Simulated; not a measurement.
Relaxation of Cl2H6Si3 (intended: SMILES [SiH3][Si@H](Cl)[SiH2]Cl; flat 2D drawing with 0.05 A of noise). Method: PBE0/def2-TZVP, restricted.

Input:
```yaml
crystal:
  periodic: [false, false, false]
  atoms:
    - { symbol: Si, position_ang: [1.4941, -0.3482, -0.0751] }
    - { symbol: Si, position_ang: [-0.0385, 1.1192, -0.0919] }
    - { symbol: Cl, position_ang: [1.5515, 2.6961, 0.0894] }
    - { symbol: Si, position_ang: [-1.5583, -0.4186, -0.0822] }
    - { symbol: Cl, position_ang: [-3.0392, -1.9095, 0.0656] }
    - { symbol: H, position_ang: [0.5985, -1.5311, -0.0145] }
    - { symbol: H, position_ang: [2.6322, 0.6516, 0.0494] }
    - { symbol: H, position_ang: [2.5593, -1.3959, 0.0352] }
    - { symbol: H, position_ang: [-1.0689, 2.0532, 0.0518] }
    - { symbol: H, position_ang: [-0.576, -1.5668, -0.024] }
    - { symbol: H, position_ang: [-2.5547, 0.6501, -0.0037] }
basis:
  gaussian: { orbitals: def2-TZVP }
hamiltonian:
  xc: pbe0
magnetization:
  spin_polarized: false
relax:
  f_tol: 0.004
  max_steps: 150
  escape_saddle: false
```

Output:

```
[...]
mean field -48760.11681126 eV, -1791.9012420195 hartree, gradient 1.5e-5 eV, S^2 0.000000; 0 other end points of the search recorded, 0 dependent functions left out
the calculation of the forces begins
reference -48760.11685301 eV, -1791.9012435540 hartree; 41, 41 occupied and 180, 180 virtual orbitals, 1604 factors
relax step  48: F+E_penalty+E_count = -48760.11681126 eV  Δ(F+E_penalty+E_count) = -1.901e-4 eV  max|allowed force component| = 1.470e-2 eV/Å  Δτ_max = 0.0217 Å  (31 SCF iters, accepted)
these checks for a lower state are left out or cut short: starts, cluster_reference, orbital_swaps, neighbouring_geometries, increment
integrals: 0.20 GiB planned
1604 factors; their error is unknown
mean field: 1.62 GiB planned
mean field evaluation 352: about -48759.9463 eV, gradient 3.2e-1 eV
mean field -48760.11688124 eV, -1791.9012445914 hartree, gradient 9.0e-6 eV, S^2 0.000000; 0 other end points of the search recorded, 0 dependent functions left out
the calculation of the forces begins
reference -48760.11692302 eV, -1791.9012461267 hartree; 41, 41 occupied and 180, 180 virtual orbitals, 1604 factors
relax step  49: F+E_penalty+E_count = -48760.11688124 eV  Δ(F+E_penalty+E_count) = -6.999e-5 eV  max|allowed force component| = 9.727e-3 eV/Å  Δτ_max = 0.0126 Å  (25 SCF iters, accepted)
these checks for a lower state are left out or cut short: starts, cluster_reference, orbital_swaps, neighbouring_geometries, increment
integrals: 0.20 GiB planned
1604 factors; their error is unknown
mean field: 1.62 GiB planned
mean field -48760.11704103 eV, -1791.9012504634 hartree, gradient 1.4e-5 eV, S^2 0.000000; 0 other end points of the search recorded, 0 dependent functions left out
the calculation of the forces begins
reference -48760.11708292 eV, -1791.9012520029 hartree; 41, 41 occupied and 180, 180 virtual orbitals, 1604 factors
relax step  50: F+E_penalty+E_count = -48760.11704103 eV  Δ(F+E_penalty+E_count) = -1.598e-4 eV  max|allowed force component| = 2.346e-2 eV/Å  Δτ_max = 0.0591 Å  (29 SCF iters, accepted)
these checks for a lower state are left out or cut short: starts, cluster_reference, orbital_swaps, neighbouring_geometries, increment
integrals: 0.20 GiB planned
1604 factors; their error is unknown
mean field: 1.62 GiB planned
mean field -48760.11707594 eV, -1791.9012517465 hartree, gradient 7.8e-6 eV, S^2 0.000000; 0 other end points of the search recorded, 0 dependent functions left out
the calculation of the forces begins
reference -48760.11711786 eV, -1791.9012532868 hartree; 41, 41 occupied and 180, 180 virtual orbitals, 1604 factors
relax step  51: F+E_penalty+E_count = -48760.11707594 eV  Δ(F+E_penalty+E_count) = -3.491e-5 eV  max|allowed force component| = 2.291e-2 eV/Å  Δτ_max = 0.0094 Å  (25 SCF iters, accepted)
these checks for a lower state are left out or cut short: starts, cluster_reference, orbital_swaps, neighbouring_geometries, increment
integrals: 0.20 GiB planned
1604 factors; their error is unknown
mean field: 1.62 GiB planned
mean field -48760.11716324 eV, -1791.9012549545 hartree, gradient 1.4e-5 eV, S^2 0.000000; 0 other end points of the search recorded, 0 dependent functions left out
the calculation of the forces begins
reference -48760.11720523 eV, -1791.9012564975 hartree; 41, 41 occupied and 180, 180 virtual orbitals, 1604 factors
relax step  52: F+E_penalty+E_count = -48760.11716324 eV  Δ(F+E_penalty+E_count) = -8.729e-5 eV  max|allowed force component| = 1.753e-2 eV/Å  Δτ_max = 0.0295 Å  (31 SCF iters, accepted)
these checks for a lower state are left out or cut short: starts, cluster_reference, orbital_swaps, neighbouring_geometries, increment
integrals: 0.20 GiB planned
1604 factors; their error is unknown
mean field: 1.62 GiB planned
mean field evaluation 384: about -48760.1172 eV, gradient 1.4e-5 eV
mean field -48760.11721736 eV, -1791.9012569434 hartree, gradient 1.4e-5 eV, S^2 0.000000; 0 other end points of the search recorded, 0 dependent functions left out
the calculation of the forces begins
reference -48760.11725941 eV, -1791.9012584887 hartree; 41, 41 occupied and 180, 180 virtual orbitals, 1604 factors
relax step  53: F+E_penalty+E_count = -48760.11721736 eV  Δ(F+E_penalty+E_count) = -5.412e-5 eV  max|allowed force component| = 1.336e-2 eV/Å  Δτ_max = 0.0289 Å  (30 SCF iters, accepted)
these checks for a lower state are left out or cut short: starts, cluster_reference, orbital_swaps, neighbouring_geometries, increment
integrals: 0.20 GiB planned
1604 factors; their error is unknown
mean field: 1.62 GiB planned
mean field -48760.11723534 eV, -1791.9012576041 hartree, gradient 2.6e-5 eV, S^2 0.000000; 0 other end points of the search recorded, 0 dependent functions left out
the calculation of the forces begins
reference -48760.11727742 eV, -1791.9012591506 hartree; 41, 41 occupied and 180, 180 virtual orbitals, 1604 factors
relax step  54: F+E_penalty+E_count = -48760.11723534 eV  Δ(F+E_penalty+E_count) = -1.798e-5 eV  max|allowed force component| = 7.358e-3 eV/Å  Δτ_max = 0.0180 Å  (25 SCF iters, accepted)
these checks for a lower state are left out or cut short: starts, cluster_reference, orbital_swaps, neighbouring_geometries, increment
integrals: 0.20 GiB planned
1604 factors; their error is unknown
mean field: 1.62 GiB planned
mean field -48760.11722949 eV, -1791.9012573892 hartree, gradient 1.4e-5 eV, S^2 0.000000; 0 other end points of the search recorded, 0 dependent functions left out
the calculation of the forces begins
reference -48760.11727162 eV, -1791.9012589374 hartree; 41, 41 occupied and 180, 180 virtual orbitals, 1604 factors
relax step  55: F+E_penalty+E_count = -48760.11722949 eV  Δ(F+E_penalty+E_count) = +5.846e-6 eV  max|allowed force component| = 1.018e-2 eV/Å  Δτ_max = 0.0260 Å  (31 SCF iters, rejected (line search))
these checks for a lower state are left out or cut short: starts, cluster_reference, orbital_swaps, neighbouring_geometries, increment
integrals: 0.20 GiB planned
1604 factors; their error is unknown
mean field: 1.62 GiB planned
mean field -48760.11724956 eV, -1791.9012581267 hartree, gradient 2.5e-5 eV, S^2 0.000000; 0 other end points of the search recorded, 0 dependent functions left out
the calculation of the forces begins
reference -48760.11729165 eV, -1791.9012596735 hartree; 41, 41 occupied and 180, 180 virtual orbitals, 1604 factors
relax step  56: F+E_penalty+E_count = -48760.11724956 eV  Δ(F+E_penalty+E_count) = -1.422e-5 eV  max|allowed force component| = 3.986e-3 eV/Å  Δτ_max = 0.0129 Å  (23 SCF iters, accepted)
these checks for a lower state are left out or cut short: starts, cluster_reference, orbital_swaps, neighbouring_geometries, increment
integrals: 0.20 GiB planned
1604 factors; their error is unknown
mean field: 1.62 GiB planned
mean field -48760.11726102 eV, -1791.9012585479 hartree, gradient 8.8e-6 eV, S^2 0.000000; 0 other end points of the search recorded, 0 dependent functions left out
the calculation of the forces begins
reference -48760.11730312 eV, -1791.9012600951 hartree; 41, 41 occupied and 180, 180 virtual orbitals, 1604 factors
relax step  57: F+E_penalty+E_count = -48760.11726102 eV  Δ(F+E_penalty+E_count) = -1.146e-5 eV  max|allowed force component| = 2.778e-3 eV/Å  Δτ_max = 0.0073 Å  (25 SCF iters, accepted)
integrals: 0.20 GiB planned
1604 factors; their error is unknown
mean field: 1.62 GiB planned
mean field evaluation 416: about -48759.9468 eV, gradient 1.8e-1 eV
mean field -48760.11726102 eV, -1791.9012585479 hartree, gradient 9.0e-6 eV, S^2 0.000000; 1 other end points of the search recorded, 0 dependent functions left out
the calculation of the forces begins
reference -48760.11730312 eV, -1791.9012600951 hartree; 41, 41 occupied and 180, 180 virtual orbitals, 1604 factors
Total energy: -48760.11730312 eV, -1791.9012600951 hartree
Atom 0 at     1.165963     0.230278    -0.419380 Å, force     0.001959    -0.001778    -0.001147 eV/Å
Atom 1 at     0.036992     2.149924     0.281117 Å, force    -0.001682    -0.000153     0.000342 eV/Å
Atom 2 at     0.396711     2.947027     2.137400 Å, force     0.000301     0.000611     0.000047 eV/Å
Atom 3 at    -1.155617     0.193350    -0.155550 Å, force     0.001244     0.001095    -0.002778 eV/Å
Atom 4 at    -1.979303    -1.033654     1.270454 Å, force    -0.001124    -0.000907     0.000659 eV/Å
Atom 5 at     0.250599    -4.035269    -0.271839 Å, force    -0.000397     0.000345     0.000384 eV/Å
Atom 6 at     1.946866     0.044756    -1.669759 Å, force    -0.001599     0.000030     0.001689 eV/Å
Atom 7 at     1.789232    -0.429631     0.756889 Å, force    -0.000202     0.001126    -0.001220 eV/Å
Atom 8 at    -0.222119     3.235269    -0.698869 Å, force     0.000861    -0.000356     0.001096 eV/Å
Atom 9 at    -0.182785    -3.562919     0.110984 Å, force     0.000709     0.000015     0.000144 eV/Å
Atom 10 at    -2.046539     0.260968    -1.341449 Å, force    -0.000070    -0.000027     0.000785 eV/Å
Dipole moment:     0.103826     0.023079    -0.344060 e Å
```

Vibrations at the relaxed geometry, end of the output:

```
Atom 3 at    -1.155617     0.193350    -0.155550 Å, force     0.001203     0.001051    -0.002776 eV/Å
Atom 4 at    -1.979303    -1.033654     1.270454 Å, force    -0.001159    -0.000930     0.000634 eV/Å
Atom 5 at     0.250599    -4.035269    -0.271839 Å, force    -0.000409     0.000314     0.000399 eV/Å
Atom 6 at     1.946866     0.044756    -1.669759 Å, force    -0.001602     0.000038     0.001699 eV/Å
Atom 7 at     1.789232    -0.429631     0.756889 Å, force    -0.000253     0.001172    -0.001223 eV/Å
Atom 8 at    -0.222119     3.235269    -0.698869 Å, force     0.000907    -0.000347     0.001097 eV/Å
Atom 9 at    -0.182785    -3.562919     0.110984 Å, force     0.000729     0.000014     0.000183 eV/Å
Atom 10 at    -2.046539     0.260968    -1.341449 Å, force    -0.000049    -0.000034     0.000799 eV/Å
Dipole moment:     0.103821     0.023085    -0.344056 e Å
Vibrations: 9.05 32.15 40.48 43.62 80.13 140.56 144.18 151.96 180.76 295.63 316.31 348.17 444.01 462.89 554.28 560.96 605.17 623.02 648.00 731.84 752.52 883.03 2211.07 2216.74 2221.30 2239.57 4405.71 cm⁻¹, zero-point energy 1.323106 eV
```

Outcome: it ends as separated Cl2H4Si3 + H2 (closest contact Cl5···H10 3.3 Å), SMILES Cl[Si@@H]1[SiH2][Si@@H]1Cl.[H][H]; very flat minimum (lowest mode 9 cm⁻¹; its symmetry is not resolved). Distances between the pieces and their soft modes are only loosely converged. Another start of this set ends 1.72 eV lower at this level (the intended structure, SMILES [SiH3][Si@H](Cl)[SiH2]Cl; C1). Bonds are judged by distance (1.2 times the sum of covalent radii, 1.32 for bridging hydrogen, 1.5 where pieces are held stiffly; atoms across a flat four-ring of two O, N, S or halogen bridges, and doubly bridged s-block atoms, are not joined). Atom labels in these lines count from 1, the log counts from 0.
